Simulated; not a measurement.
Reactions of C2H7GeN, SMILES `C=N[CH2][GeH3]`.

Computed with an electronic-structure code on PBE0-D4/def2-TZVP structures; ΔE is electronic, products minus reactants. CBS: MP2 limit from def2 TZ/QZ plus the TZ coupled-cluster correction, frozen cores. This one scheme is used for every species, atoms too. DFT in def2-TZVPP. B3LYP here is the variant with VWN-RPA as its local correlation; programs differ in this. No spin–orbit coupling; open shells (•) take unrestricted orbitals. Spin–orbit coupling would lower the free atoms: a little for C; clearly for Ge. Elements past krypton have def2 core potentials. Bonds to Ge, Te are less sure, by a few kJ/mol each and by 10 to 20 or more in all where they break to atoms, as the def2 sets lack core-valence functions. Scalar relativity is left out up to krypton. One conformer a species, not always the lowest.

| reaction | PBE0-D4 (kJ/mol) | ωB97X-V (kJ/mol) | CCSD/CBS(def2) (kJ/mol) | B3LYP-D4 (kJ/mol) |
| --- | --- | --- | --- | --- |
| `C=N[CH2][GeH3]` + `[SiH3]N[SiH3]` → `[SiH3][N]([SiH3])[GeH3]` + `C=NC` | -27 | -31 | -31 | -30 |
| `C=N[CH2][GeH3]` + H₂Te → `C=NC[TeH]` + GeH₄ | 11 | 17 | 15 | 9 |
| `C=N[CH2][GeH3]` + `[SiH3]C1O[SiH2]O1` → `[GeH3][CH]1O[SiH2]O1` + `C=NC[SiH3]` | -3 | -2 | -1 | -2 |
| `C=N[CH2][GeH3]` → 2 C• + Ge• + 7 H• + N• | 3805 | 3820 | 3749 | 3812 |
| `C=N[CH2][GeH3]` → `C=NC` + `[GeH2]` | 158 | 156 | 147 | 135 |
| `C=N[CH2][GeH3]` + `[CH3][AlH][SiH2]C` → `[CH3][AlH][GeH3]` + `C=NC[SiH2]C` | -42 | -43 | -44 | -45 |
| `C=N[CH2][GeH3]` + `F[CH2][GeH2][SH]` → `F[CH2][GeH2][GeH3]` + `C=NCS` | 44 | 47 | 48 | 45 |
| `C=N[CH2][GeH3]` → `C[N]1[CH2][GeH2]1` | 51 | 59 | 57 | 69 |
| `C=N[CH2][GeH3]` + H₂Te → `[GeH3][CH2][TeH]` + `C=N` | -15 | -16 | -27 | -15 |
| `C=N[CH2][GeH3]` + `OCBCl` → `ClBC[O][GeH3]` + `C=NC` | -24 | -35 | -31 | -33 |

Give the CCSD(T)/CBS values in the same order. (Best estimate.)

The program gave: -31, 11, -1, 3807, 153, -43, 48, 54, -28, -29 kJ/mol.

Largest T1 diagnostic: 0.013, for `[SiH3]C1O[SiH2]O1`.

Wall times of runs on species here (3 to 14 atoms): PBE0-D4/def2-TZVPP single point (22 runs), 0.25 to 6 s each on 2 to 4 threads; wB97X-V/def2-TZVPP single point (22 runs), 0.75 to 14 s each on 2 to 4 threads; PBE0-D4/def2-TZVP relaxation (22 runs), 1.4 s to 2.6 min each on 2 to 4 threads, plus one NVIDIA H100 GPU for one of the runs; CCSD(T)/def2-TZVPP single point (22 runs), 0.75 s to 7.4 min each on 2 to 4 threads, plus one NVIDIA H100 GPU for 2 of the runs. They ran on various AMD EPYC, Arm Neoverse and Intel Xeon processors (where recorded). Some hosts and some GPUs were shared, and the program was a development build.
